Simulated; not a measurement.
Species: C2+. Configuration: [He] 2s2.

Method: scalar-relativistic Kohn-Sham, PW91, spin-unpolarised, spherical densities, finite nucleus; Fermi nuclear charge, rms radius 2.4702 fm; computed with a radial shooting solver on a logarithmic mesh with Libxc functionals.

Energy parts (hartree):
| part | energy |
|---|---|
| total | -36.50500 |
| kinetic | 36.44771 |
| electron-nucleus | -80.60782 |
| Hartree | 12.04668 |
| exchange-correlation | -4.39157 |

Orbitals (lengths in bohr, moments of r in powers of bohr; r(max) is where P^2 peaks):
| orbital | occ. | eigenvalue (hartree) | <r^2> | r(max) |
|---|---|---|---|---|
| 1s | 2 | -11.35285 | 0.09870 | 0.1739 |
| 2s | 2 | -1.48624 | 2.185 | 1.124 |
| 2p | 0 | -1.17000 | 2.142 | 1.021 |

The highest occupied level is 2s at -40.443 eV. The density falls to 0.001 e/bohr^3 at r = 2.80 bohr. Summed over all electrons, <r^2> = 4.568 bohr^2, which gives a Langevin (diamagnetic) susceptibility term of -3.62 x 10^-6 cm^3/mol. For comparison, the ionisation energy in NIST's Atomic Spectra Database is 47.888 eV (measured). In exact Kohn-Sham theory the highest level is minus the ionisation energy, but local and semilocal functionals leave it too shallow, through self-interaction and a potential that decays too fast; potentials with the right tail come closer.

Timing: the run behind this took 0.04 s of wall time on one thread (processor not recorded).
